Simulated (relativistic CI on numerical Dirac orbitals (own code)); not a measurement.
## Rn+: what numerical and physical settings do to a radial Dirac CI calculation

Reference input:

```
atom Rn  Z=86  charge=1  electrons=85
nucleus A=222  rms_radius_fm=5.6915
hamiltonian dirac-coulomb  breit=on  qed=on  c_scale=1
orbitals kli  potential=per-configuration
slater_scale 1
correlation none
mixing on
grid step=0.0125 r_max=129.7
scf mixing=0.4 start=green max_iterations=150 tolerance=2e-08 node_fill=0.05
configurations
  [Xe] 4f14 5d10 6s2 6p5
end
```

Computed lowest total energy -23551.69763 Ha, first excitation 32263.1 cm⁻¹, 12 SCF steps. Runs with settings changed; * marks those that are bad on purpose (the QED terms keep the true α when c is scaled):

```tsv
Changed	Outcome	Lowest level	ΔE (Ha)	First excitation (cm⁻¹)	SCF steps	Message
end of the grid at 90.79 bohr, SCF tolerance 1e-10, iteration limit 30	converged	6p5 2P°_3/2	1.9e-09	32263.1	14	
Breit term off	converged	6p5 2P°_3/2	-29.4	32727.2	12	
SCF mixing 0.05	converged	6p5 2P°_3/2	-8.19e-09	32263.1	15	
SCF tolerance 1e-05, node fill of the KLI weights 0.5	converged	6p5 2P°_3/2	0.0658	34138.8	10	
charge 3 *	refused				0	configuration [Xe] 4f14 5d10 6s2 6p5 has 85 electrons, the ion has 83
speed of light × 0.05 *	not converged				1	SCF of 1s2 2s2 2p6 3s2 3p6 3d10 4s2 4p6 4d10 4f14 5s2 5p6 5d10 6s2 6p5 stopped: an orbital could not be found
```

With so few configurations and no correlation, terms lie too far apart (by 10 to 50 % near neutrality), their order can be wrong, and levels of other configurations are missing.
